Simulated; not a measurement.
All-electron atom: Rh4+ in [Ar] 3d10 4s2 4p5 4d5 5p1 (not the ground configuration). Method: Dirac Kohn-Sham, LDA (Slater exchange, VWN5 correlation), spin-unpolarised, spherical densities, finite nucleus; open shells fill j = l - 1/2 first; Fermi nuclear charge, rms radius 4.4945 fm; computed with a radial shooting solver on a logarithmic mesh with Libxc functionals.

Normalised radial functions P(r) = r R(r) (large component), r in bohr:

r           4d5/2    5s1/2
0.001479   0.0000   0.0266
0.001708   0.0000   0.0302
0.001956   0.0000   0.0339
0.002259   0.0000   0.0383
0.002609   0.0000   0.0431
0.00299    0.0000   0.0481
0.003453   0.0000   0.0539
0.003956   0.0001   0.0598
0.004568   0.0001   0.0664
0.005276   0.0001   0.0735
0.006044   0.0002   0.0804
0.006981   0.0003   0.0877
0.007997   0.0004   0.0946
0.009236   0.0006   0.1015
0.01067    0.0009   0.1075
0.01222    0.0014   0.1120
0.01411    0.0020   0.1150
0.01617    0.0029   0.1153
0.01867    0.0044   0.1123
0.02157    0.0064   0.1050
0.02471    0.0092   0.0933
0.02853    0.0134   0.0751
0.03269    0.0190   0.0520
0.03776    0.0272   0.0212
0.0436     0.0386  -0.0156
0.04996    0.0530  -0.0544
0.05769    0.0733  -0.0971
0.0661     0.0982  -0.1353
0.07633    0.1317  -0.1685
0.08816    0.1731  -0.1880
0.101      0.2197  -0.1881
0.1166     0.2760  -0.1637
0.1347     0.3369  -0.1116
0.1543     0.3946  -0.0387
0.1782     0.4493   0.0561
0.2042     0.4869   0.1496
0.2358     0.5019   0.2342
0.2724     0.4809   0.2828
0.312      0.4198   0.2787
0.3604     0.3066   0.2120
0.4129     0.1546   0.0931
0.4768    -0.0464  -0.0729
0.5507    -0.2731  -0.2462
0.6309    -0.4903  -0.3773
0.7286    -0.6982  -0.4417
0.8347    -0.8508  -0.4067
0.964     -0.9466  -0.2626
1.113     -0.9652  -0.0297
1.276     -0.9145   0.2314
1.473     -0.8024   0.4969
1.688     -0.6607   0.6888
1.949     -0.4970   0.7929
2.251     -0.3421   0.7834
2.579     -0.2195   0.6850
2.978     -0.1228   0.5230
3.412     -0.0630   0.3571
3.941     -0.0268   0.2062
4.551     -0.0096   0.1008
5.214     -0.0030   0.0433
6.022     -0.0007   0.0145
6.899     -0.0001   0.0041
7.968     0.0000   0.0009

4d5/2: eigenvalue -60.712 eV, 1 radial node at r = 0.462 bohr, <r> = 1.27 bohr, 90 % of the charge inside 1.93 bohr. 5s1/2 (empty): eigenvalue -44.034 eV, 4 radial nodes at r = 0.0411, 0.164, 0.449, 1.13 bohr, <r> = 2.23 bohr, 90 % of the charge inside 3.16 bohr.

Timing: the calculation behind this needed 0.17 s of wall time on one thread (processor not recorded).
